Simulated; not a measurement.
FGaGeH$_{4}$ (`[F][GeH2][GaH2]`). Charge 0, multiplicity 1.

| atom | x (Å) | y (Å) | z (Å) |
| --- | --- | --- | --- |
| F1 | 1.076 | 1.973 | -0.029 |
| Ge2 | 0.386 | 0.535 | -0.762 |
| Ga3 | -0.591 | -0.856 | 1.007 |
| H4 | -0.625 | 1.073 | -1.798 |
| H5 | 1.559 | -0.115 | -1.526 |
| H6 | -0.525 | -0.403 | 2.505 |
| H7 | -1.280 | -2.207 | 0.603 |

What are the harmonic wavenumbers in cm⁻¹ at PBE0-D4/def2-TZVP (finite differences of forces, unscaled)? (Best estimate.)

The program gave: 86, 120, 247, 324, 396, 575, 668, 670, 729, 774, 865, 1963, 1986, 2115, 2124.

Is this a minimum?

Yes, all 15 modes are real.

Give the ideal-gas thermochemistry at 298.15 K and 1 bar (rigid rotor, harmonic oscillator; point group Cs, symmetry number 1).

Zero-point energy 81.6 kJ/mol; H(298) − E = 100.3 kJ/mol; entropy 337.9 J/(mol·K), of which translation 172.6, rotation 112.2, vibration 53.2; G(298) − E = -0.5 kJ/mol. Modes under 100 cm⁻¹ are hindered rotations or soft bends, so the harmonic entropy is rough.

Wall-clock times of runs on this molecule (7 atoms): PBE0-D4/def2-TZVP relaxation, 37 s; PBE0-D4/def2-TZVP vibrational analysis, 79 s. They ran on 2 threads of AMD EPYC 7R13. The hosts were shared, and the program was a development build.
